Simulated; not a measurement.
Reactions of `CCCCCCCO`.

Isolated molecules relaxed with PBE0-D4/def2-TZVP; ΔE leaves out vibrations. CCSD(T)/CBS is the MP2 limit (def2-TZVPP, def2-QZVPP) plus CCSD(T) − MP2 in def2-TZVPP, frozen cores. This one scheme is used for every species. DFT in def2-TZVPP. B3LYP here is the variant with VWN-RPA as its local correlation; programs differ in this. Each species was taken in one conformer, which may not be the lowest. Close contacts that the SMILES don't draw, and that count in the energies: B···O 1.69 Å in `OCBBCl`.

```tsv
reaction	PBE-D4 (eV)	ωB97M-V (eV)	B3LYP-D4 (eV)	PBE0-D4 (eV)	CCSD(T)/CBS(def2) (eV)
`CCCCCCCO` + `BO` → `BOCCO` + `CCCCC`	0.37	0.41	0.33	0.40	0.44
`CCCCCCCO` + `CCC#N` → `CCCCCCCCCC#N` + H₂O	-0.27	-0.30	-0.25	-0.29	-0.37
`CCCCCCCO` → `CC(C)OC(C)(C)C`	-0.07	-0.11	-0.12	-0.04	-0.08
`CCCCCCCO` + NH₃ → `CCCCN` + `CCCO`	0.30	0.33	0.29	0.31	0.37
`CCCCCCCO` + H₂ → `CCCCCCC` + H₂O	-1.06	-1.08	-1.08	-1.11	-1.14
`CCCCCCCO` + silanol → `CCCO[SiH3]` + `CCCCO`	0.33	0.36	0.29	0.36	0.41
`CCCCCCCO` + `BBCl` → `OCBBCl` + `CCCCCC`	-0.48	-0.36	-0.29	-0.38	-0.30
`CCCCCCCO` + `C=CCCC` → `C=CCCCCCCCC` + ethanol	0.10	0.10	0.10	0.11	0.12
`CCCCCCCO` + silanol → `OCCO[SiH3]` + `CCCCC`	0.30	0.32	0.25	0.32	0.37
`CCCCCCCO` + H₂ → `CCCCCO` + ethane	-0.65	-0.65	-0.69	-0.67	-0.62
```

Largest T1 diagnostic: 0.014, for `BO`.

Wall-clock times of runs on species here: CCSD(T)/def2-TZVPP single point (25 runs), 0.1 s to 16 min each. They ran on 2 to 4 threads of various AMD EPYC, Arm Neoverse and Intel Xeon processors (where recorded), plus one NVIDIA H100 GPU for 9 of the runs. Some shared hosts and GPUs; development build.
